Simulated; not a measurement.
A nudged elastic band was laid between two geometries of C2H3FSi (7 atoms, charge 0, multiplicity 1).

Computed with RKS CAM-B3LYP-D4/def2-SVP.

```yaml
movable_images: 5
climbing_image: yes
spring: 5.0 eV/Å²
optimiser: quadratic models (default)
start_path: through a guess of the saddle point
force_threshold: 0.03 eV/Å
iteration_limit: 60
end_points: relaxed
```

Initial state:

```xyz
7
Properties=species:S:1:pos:R:3
F -1.893 -1.201 0.042
Si -0.750 -0.175 -0.474
C 0.326 0.692 0.661
C 0.957 -0.324 0.036
H -1.235 0.322 -1.772
H 0.627 1.421 1.417
H 1.967 -0.736 0.090
```

Final state:

```xyz
7
Properties=species:S:1:pos:R:3
F -1.167 -2.500 -0.190
Si -1.348 -0.929 -0.617
C 0.405 1.102 0.022
C 0.206 -0.216 0.161
H -0.313 1.729 -0.524
H 1.274 1.627 0.435
H 0.943 -0.813 0.714
```

(1) Which bonds break or form, and what moves?

(2) What energy profile does the band end with?

(3) What is the geometry of the highest image?

(4) What are the harmonic wavenumbers there?

The band took 11 iterations and roughly 2.1 core-minutes.

Answers

(1) Bonds broken: Si2–C3, Si2–H5. Bonds formed: C3–H5.

(2) The run converged. The highest image is number 2 of 0 to 6, 1.61 eV above the first end and 1.73 eV above the last; the last end lies 0.12 eV below the first. A vibrational analysis at the climbing image gives one clearly imaginary mode, 376i cm⁻¹: a first-order saddle point. The orbitals stay closed-shell, which can raise the energy where a bond breaks towards radicals; this wasn't checked here.

```
image  path coordinate (Å)  energy (eV)  Si2–C3 (Å)  Si2–H5 (Å)  C3–H5 (Å)
    0                 0.00         0.00        1.79        1.47       2.91
    1                 0.75         0.67        1.81        1.45       2.50
    2                 1.49         1.61        2.18        1.51       2.04
    3                 2.30         0.62        2.25        1.89       1.19
    4                 3.10         0.16        2.52        2.43       1.11
    5                 3.90        -0.04        2.67        2.70       1.10
    6                 4.70        -0.12        2.76        2.85       1.10
```

(3) 
```xyz
7
Properties=species:S:1:pos:R:3:forces:R:3
F -1.759 -1.290 0.119 0.00 0.00 0.00
Si -0.694 -0.568 -0.900 0.01 -0.02 0.00
C 0.434 0.721 0.442 0.00 -0.01 0.01
C 0.978 -0.354 0.076 0.00 0.01 -0.02
H -1.072 0.893 -0.917 0.00 0.02 0.01
H 0.298 1.637 1.001 0.00 0.00 -0.01
H 1.815 -1.039 0.179 0.00 0.00 0.01
```

(4) 376i, 217, 298, 367, 597, 690, 741, 815, 854, 881, 946, 1816, 2150, 3279, 3384 cm⁻¹.

Run time: 67 s on 2 threads of AMD EPYC 7B13 (Zen 3), on a shared host, peak memory 0.22 GiB.
